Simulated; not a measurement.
The numbers below are computed, except where a source is named.
Isoelectronic series with 70 electrons, each ion in its NIST ground configuration. Level of theory: Dirac Kohn-Sham, PBE, spin-unpolarised, spherical densities, point nucleus; open shells fill j = l - 1/2 first (a radial shooting solver on a logarithmic mesh with Libxc functionals). Total energies (hartree) and orbital eigenvalues (hartree) (* marks an orbital that is empty in some or all of the ions):

| ion | configuration | E (hartree) | 5f7/2* | 5f5/2* | 5d5/2* | 5d3/2 | 5p3/2 | 5p1/2 |
|---|---|---|---|---|---|---|---|---|
| Cm26+ | [Xe] 4f14 5d2 | -31102.9634 | -20.26483 | -20.40666 | -25.43085 | -25.99740 | -30.13822 | -33.34287 |
| Es29+ | [Xe] 4f14 5d2 | -33660.0707 | -24.62000 | -24.80301 | -30.31142 | -31.01537 | -35.52566 | -39.51980 |
| No32+ | [Xe] 4f14 5d2 | -36365.2612 | -29.34862 | -29.58005 | -35.56694 | -36.42973 | -41.31162 | -46.24720 |
| Db35+ | [Xe] 4f14 5d2 | -39230.0446 | -34.44697 | -34.73482 | -41.19565 | -42.24084 | -47.49688 | -53.55306 |
| Hs38+ | [Xe] 4f14 5d2 | -42268.5911 | -39.91199 | -40.26497 | -47.19609 | -48.44949 | -54.08253 | -61.47187 |

Timing: 5 timed runs behind this took 0.22 to 0.23 s of wall time each (median 0.22 s), on one thread (processor not recorded).
